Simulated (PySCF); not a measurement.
Si(F)(SH) (FHSSi), SMILES S[Si]F (connectivity only; charge and spin as stated), neutral, multiplicity 1. Heavy atoms are numbered as in [Si:1]([F:2])[SH:3]. Hydrogens are named by the atom that carries them.

Geometry optimised at PBE-D3(BJ)/def2-TZVP. The values are those of a single conformer.

All values below come from PySCF with CAM-B3LYP/def2-TZVPD.

Mulliken values depend strongly on the basis, most of all with diffuse functions as here. ESP charges are fitted to the potential on shells at 1.4 to 2.0 van der Waals radii. Atomic charges (e), one atom of each kind:

```csv
atom,ESP fit,Mulliken,IAO,meta-Löwdin
Si1,0.14,0.36,0.71,[?]
F2,-0.12,-0.23,-0.53,[?]
S3 (SH),-0.17,-0.29,-0.27,[?]
H on S3,0.15,0.16,0.10,[?]
```

Q: What belongs in the gaps? (Estimate from the structure and the level; the computed values follow.)

A: 
- Si1, meta-Löwdin: 0.64
- F2, meta-Löwdin: -0.50
- S3 (SH), meta-Löwdin: -0.25
- H on S3, meta-Löwdin: 0.10
